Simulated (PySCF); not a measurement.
H4P (SMILES [PH4+]), charge +1, singlet, geometry from GFN2-xTB, with bond 4-1 at 1.6 times its length.

Here is a job for PySCF.
```python
from pyscf import gto, scf, dft

mol = gto.M(
    atom='''
P     0.000000    0.000000   -0.000000
H    -0.740726   -0.843270   -0.794024
H     0.317597   -0.638564    1.175424
H    -1.171475    1.808802    0.441507
H     1.155301    0.351333   -0.657342
''',
    basis='6-31g**',
    charge=1,
    spin=0,
    verbose=4,
)

mf = dft.RKS(mol)
mf.xc = 'lda,vwn'
mf.kernel()
mf.analyze()
```

Problem. Estimate the HOMO energy that SVWN5/6-31G** in PySCF returns for this input.

Solution. -15.15 eV

Problem. Predict the total energy from SVWN5/6-31G**.

Solution. -342.0223 Eh

Problem. What HOMO-LUMO gap does SVWN5/6-31G** give?

Solution. 4.54 eV

Problem. Estimate the nuclear repulsion energy that SVWN5/6-31G** returns for this input.

Solution. 22.1725 Eh
